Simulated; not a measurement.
Start from `OB(O)[O][GeH3]` and change one atom or group to get `OB(O)CF`.

PBE0-D4/def2-TZVP geometries, multiplicity 1. Each molecule was computed in one conformer, which needn't be the lowest.

Scalar relativity is left out up to krypton.

```
                                          property  `OB(O)[O][GeH3]`
              HOMO–LUMO gap (PBE0/def2-TZVPP) / eV              8.94
               HOMO energy (B3LYP/def2-TZVPP) / eV             -8.52
             LUMO energy (ωB97M-V/def2-TZVPP) / eV              1.76
                 HOMO energy (PBE/def2-TZVPP) / eV             -7.21
             HOMO energy (ωB97M-V/def2-TZVPP) / eV            -11.09
size of the dipole moment (ωB97M-V/def2-TZVPP) / D              0.36
```

Problem. What does the change do to each property? (Estimate.)

Solution. Computed: 
```
                                          property  `OB(O)CF`  shift
              HOMO–LUMO gap (PBE0/def2-TZVPP) / eV       8.98   0.04
               HOMO energy (B3LYP/def2-TZVPP) / eV      -8.60  -0.08
             LUMO energy (ωB97M-V/def2-TZVPP) / eV       1.51  -0.25
                 HOMO energy (PBE/def2-TZVPP) / eV      -7.10   0.11
             HOMO energy (ωB97M-V/def2-TZVPP) / eV     -11.24  -0.15
size of the dipole moment (ωB97M-V/def2-TZVPP) / D       3.73   3.37
```

The zero-point energy changes by 3.0 kJ/mol with -3 modes. Dipoles are sizes alone; their direction can turn.

B3LYP here is the variant with VWN-RPA as its local correlation; programs differ in this.

Positive LUMOs are unbound, so they and the gaps depend on the basis.

Wall-clock times of runs on species here (9 to 10 atoms): PBE0-D4/def2-TZVPP single point (2 runs), 1.1 to 3.3 s each; B97M-V/def2-TZVPP single point (2 runs), 2.7 to 12 s each; wB97M-V/def2-TZVPP single point (2 runs), 3.9 to 12 s each; PBE0-D4/def2-TZVP relaxation (2 runs), 14 to 29 s each; PBE0-D4/def2-TZVP vibrational analysis (2 runs), 58 s to 2.3 min each. They ran on 2 to 4 threads of Arm Neoverse V1 (where recorded). Some hosts were shared with other jobs. The program was a development build.
